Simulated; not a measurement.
Ac XL, 50 electrons, occupied as [Kr] 4d10 4f4 (the NIST ground configuration). All-electron calculation, non-relativistic Kohn-Sham, PBE, spin-polarised, spherical densities, point nucleus; open shells are filled with parallel spins first (spin-orbit coupling, left out, can overturn this in heavy ions); relativity is left out, which matters for an element this heavy. Program: a radial shooting solver on a logarithmic mesh with Libxc functionals.

Radial electron density D(r) = 4 pi r^2 rho(r):

r (bohr),D(r) (e/bohr),spin D(r)
0.001802,15.04,-0.000171
0.002346,23.14,-0.000263
0.00303,34.20,-0.000389
0.003914,48.79,-0.000556
0.005056,66.55,-0.000763
0.006584,86.33,-0.00101
0.008505,103.3,-0.00127
0.01099,113.7,-0.00158
0.01431,114.4,-0.00211
0.01848,108.7,-0.00313
0.02387,107.6,-0.00495
0.03083,122.1,-0.00677
0.04015,149.7,-0.00322
0.05186,164.8,0.0253
0.067,153.5,0.147
0.08724,139.5,0.603
0.1127,149.8,1.93
0.1456,147.5,4.94
0.188,103.7,9.72
0.2448,78.20,14.0
0.3163,87.48,13.5
0.4086,63.65,8.07
0.532,20.08,2.54
0.6872,2.546,0.385
0.8877,0.1050,0.0222
1.147,0.001090,0.000353

D(r) has 4 maxima, at r = 0.0127, 0.0527, 0.128, 0.316 bohr, and minima at 0.0217, 0.0879, 0.241 bohr, inside which lie 1.91, 11.53, 30.03 electrons.

The run behind this needed 0.16 s of wall time on one thread (processor not recorded).
